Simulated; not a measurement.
Values are calculated unless marked as measured or tabulated.
Kinetic energies: the exact non-interacting value of the Kohn-Sham orbitals and orbital-free approximations, as 100 (|E| - |E exact|)/|E exact|, negative where the magnitude is too small. Species: Am+ [Rn] 5f7 7s1; At2+ [Hg] 6p3; Si2+ [Ne] 3s2; K [Ar] 4s1. Code: a radial shooting solver on a logarithmic mesh with Libxc functionals. Model: non-relativistic Kohn-Sham, exchange-only B88, spin-polarised, spherical densities, point nucleus. Every spin shell is full or empty, so the densities are truly spherical. Functionals are evaluated on that one density, not self-consistently.

functional           Am+     At2+     Si2+        K
exact (hartree)  27696.0  21266.0  288.003  599.148
Thomas-Fermi       -4.35    -4.51    -7.57    -6.99
von Weizsacker    -66.59   -65.32   -36.46   -42.50
TF + vW/9          -0.64    -0.66    -0.51    -0.60
TF + vW/5          +2.33    +2.42    +5.14    +4.51
LC94               +0.04    +0.04    +0.15    +0.12
APBEK              +0.06    +0.06    +0.29    +0.24
revAPBEK           +0.19    +0.19    +0.68    +0.56
Perdew 92          -0.63    -0.65    -0.50    -0.59
Thakkar            -0.81    -0.78    -0.01    -0.15
Pearson            -0.77    -0.81    -1.73    -1.41
LKT               +14.93   +15.56   +32.40   +28.48
PG1               +11.62   +12.13   +26.36   +22.91
DePristo-Kress     -0.19    -0.19    +0.02    +0.05
Ernzerhof          -0.45    -0.46    +0.18    -0.06

Timing: 4 timed runs behind this took 0.17 to 0.46 s of wall time each, on one thread (processor not recorded).
